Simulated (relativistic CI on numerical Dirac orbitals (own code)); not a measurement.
What each ingredient does to the levels of Db⁷⁶⁺

Base calculation: Dirac-Coulomb-Breit CI, KLI orbitals optimised for each configuration, QED by a radiative potential, unscaled Slater integrals.

Configuration list (outside the closed core [Ar]): 3d10.4s, 3d10.4p, 3d10.4d, 3d10.4f, 3d10.5s, 3d10.5p, 3d10.5d, 3d10.5f, 3d10.5g, 3d9.4s2, 3d9.4p2, 3d8.4s.4p2, 3d10.6s, 3d9.4p.4d, 3d10.6p, 3d9.4s.4p. Levels of other configurations are missing.

Variants: (1) configuration mixing switched off; (2) one mean potential for all configurations. Shifts of the energy above 3d10.4s 2S_1/2, in eV, for the lowest level and the first level of each name with at least 55 % of one term (blank where a level changes its place among those of its configuration and J or its character, or is not in the variant):

| Level | Base | Δ(1) | Δ(2) |
| --- | --- | --- | --- |
| 3d10.4s 2S_1/2 | 0.00 | 0.00 | 0.00 |
| 3d10.4p 2P°_1/2 | 186.95 | +0.29 | +0.05 |
| 3d10.4p 2P°_3/2 | 859.35 | +0.05 | +0.05 |
| 3d10.4d 2D_3/2 | 1118.71 | -0.10 | -0.14 |
| 3d10.4d 2D_5/2 | 1246.81 | -0.14 | -0.14 |
| 3d10.4f 2F°_5/2 | 1512.36 | -0.11 | -0.54 |
| 3d10.4f 2F°_7/2 | 1552.85 | -0.12 | -0.54 |
| 3d10.5s 2S_1/2 | 2692.19 | -0.22 | -0.63 |
| 3d10.5p 2P°_1/2 | 2783.76 | -0.14 | -0.58 |
| 3d10.5p 2P°_3/2 | 3104.95 | -0.10 | -0.60 |
| 3d10.5d 2D_3/2 | 3230.84 | -0.21 | -0.65 |
| 3d10.5d 2D_5/2 | 3294.15 | -0.18 | -0.66 |
| 3d10.5f 2F°_5/2 | 3413.67 | -0.19 | -0.84 |
| 3d10.5f 2F°_7/2 | 3436.01 | -0.17 | -0.85 |

At this charge energies of transitions that change n are usually good to better than 1 %, and those within a shell (Δn = 0) to a few per cent.

Ionisation energy from the two ground configurations alone: base 6758.58 eV. The NIST ASD value (theoretical) is 6760 eV.

LS names give the leading component of a level, which can be under half, so a name can repeat, a term be missing and a line seem to break the LS rules.

Timing: 3 timed runs behind this took 0.6 to 0.95 s of wall time each, on one thread (processor not recorded).
